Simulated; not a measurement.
Task: The mean radii <r> (bohr) of the occupied orbitals of an atom or ion are listed with their occupations. Calculated with a radial shooting solver on a logarithmic mesh with Libxc functionals: scalar-relativistic Kohn-Sham, PBE, spin-polarised, spherical densities, finite nucleus; Fermi nuclear charge, rms radius of each element as measured or else 0.836 A^(1/3) + 0.57 fm.

| orbital | occ. | <r> |
|---|---|---|
| 1s down | 1 | 0.01433 |
| 1s up | 1 | 0.01433 |
| 2s up | 1 | 0.06019 |
| 2s down | 1 | 0.06019 |
| 2p up | 3 | 0.05560 |
| 2p down | 3 | 0.05560 |
| 3s up | 1 | 0.1550 |
| 3s down | 1 | 0.1550 |
| 3p up | 3 | 0.1584 |
| 3p down | 3 | 0.1584 |
| 3d up | 5 | 0.1438 |
| 3d down | 5 | 0.1438 |
| 4s up | 1 | 0.3338 |
| 4s down | 1 | 0.3338 |
| 4p up | 3 | 0.3560 |
| 4p down | 3 | 0.3561 |
| 4d up | 5 | 0.3662 |
| 4d down | 5 | 0.3663 |
| 4f up | 7 | 0.3563 |
| 4f down | 6 | 0.3566 |

Name the element and its charge. Open shells, if any, are filled with parallel spins first.

Result: Z = 89, actinium, charge +30: Ac30+ in [Kr] 4d10 4f13. The 1s radius gives Z: for a bare nucleus <r> = (2 gamma + 1)/(2Z) with gamma = sqrt(1 - (Z/c)^2), 0.01416 bohr for Z = 89, and screening makes it slightly larger (0.01433 here). The occupations add up to 59, and the charge is Z minus that.

The run behind this needed 0.2 s on one thread (processor not recorded).
